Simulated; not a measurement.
Exchange energies: the exact (Fock) value of the Kohn-Sham orbitals and density-functional approximations, as 100 (|E| - |E exact|)/|E exact|, negative where the magnitude is too small. Species: Ba+ [Xe] 6s1; Mn+ [Ar] 3d5 4s1. Method: non-relativistic Kohn-Sham, PBE, spin-polarised, spherical densities, point nucleus; computed with a radial shooting solver on a logarithmic mesh with Libxc functionals. Every spin shell is full or empty, so the densities are truly spherical. Functionals are evaluated on that one density, not self-consistently.

[
 {"functional": "exact (hartree)", "Ba+": "-188.965", "Mn+": "-50.7862"},
 {"functional": "LDA", "Ba+": "-4.65", "Mn+": "-6.44"},
 {"functional": "PBE", "Ba+": "-0.42", "Mn+": "-0.29"},
 {"functional": "revPBE", "Ba+": "-0.30", "Mn+": "-0.01"},
 {"functional": "RPBE", "Ba+": "-0.25", "Mn+": "+0.09"},
 {"functional": "PW91", "Ba+": "-0.01", "Mn+": "+0.14"},
 {"functional": "PW86", "Ba+": "-0.24", "Mn+": "+0.45"},
 {"functional": "WC", "Ba+": "-0.82", "Mn+": "-1.05"},
 {"functional": "AM05", "Ba+": "-4.36", "Mn+": "-5.77"},
 {"functional": "SOGGA", "Ba+": "-2.20", "Mn+": "-2.81"},
 {"functional": "G96", "Ba+": "+0.36", "Mn+": "+0.40"},
 {"functional": "TPSS", "Ba+": "-0.33", "Mn+": "+0.24"},
 {"functional": "revTPSS", "Ba+": "-0.94", "Mn+": "-0.50"},
 {"functional": "MS2", "Ba+": "-0.62", "Mn+": "-0.04"},
 {"functional": "Tao-Mo", "Ba+": "-0.83", "Mn+": "-0.27"},
 {"functional": "TASK", "Ba+": "-2.21", "Mn+": "-2.65"}
]

Time and hardware: of two timed runs behind this, the shorter took 0.15 s of wall time and the longer 0.22 s, on one thread (processor not recorded).
